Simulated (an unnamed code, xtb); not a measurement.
# Two isomers of C2H9ClSi3

Structure I: `C[C@H]1[SiH2][Si@@H](Cl)[SiH2]1`, a singlet. Structure II: `C[Si@@H]1C[SiH2][Si@H]1Cl`, a singlet. Both are isolated molecules in the gas phase, relaxed with PBE-D3(BJ)/def2-SVP.

**Question.** Which of the two would you expect CCSD(T)/def2-SVP + ΔMP2/def2-TZVPP electronic energies to favour?

**Answer.** Structure II; the calculation gives E(II) − E(I) = −12.2 kcal/mol.

How the difference moves with the method:

```csv
level,geometry,E(II) − E(I) (kcal/mol),departure from the last row (kcal/mol),"job, with rough time for the two"
PBE-D3(BJ)/def2-SVP,PBE-D3(BJ)/def2-SVP,−10.6,+1.6,"optimisation, 1.8 min"
HF/def2-SVP,PBE-D3(BJ)/def2-SVP,−10.7,+1.5,part of the CCSD(T) run
MP2/def2-SVP,PBE-D3(BJ)/def2-SVP,−9.9,+2.3,part of the CCSD(T) run
CCSD(T)/def2-SVP,PBE-D3(BJ)/def2-SVP,−9.1,+3.1,single point
CCSD(T)/def2-SVP + ΔMP2/def2-TZVPP,PBE-D3(BJ)/def2-SVP,−12.2,,"single point, 1.7 min"
```

As drawn, II has 1 C–Si, 1 C–H in place of 1 C–C, 1 Si–H.

The levels shown agree on the order. The largest departure from CCSD(T)/def2-SVP + ΔMP2/def2-TZVPP is that of CCSD(T)/def2-SVP, 3.1 kcal/mol. Levels run at GFN2-xTB geometries aren't shown. The last row adds to CCSD(T) the change of the MP2 difference between the two basis sets, here −3.1 kcal/mol, a large step that makes the value less sure.

With thermal terms from frequencies at re-optimised GFN2-xTB minima (ideal gas, soft modes damped towards free rotors, one conformer each, 298.15 K, 1 atm): the zero-point term adds +0.6 kcal/mol; ΔH is −11.3 and ΔG −12.1 kcal/mol.

The correlated steps freeze 22 core orbitals. Codes used: unnamed code, xtb 6.7.1; the last row on 2 threads of Intel(R) Xeon(R) Processor @ 2.70GHz on a shared host.

Wall times with 15 atoms in the input: unnamed code (10 runs), 0.57 to 65 s each. They ran on 2 threads of Intel Xeon at 2.7 GHz. Each time covers all that its run computed. The machines were shared with other jobs. The unnamed code was a development build.
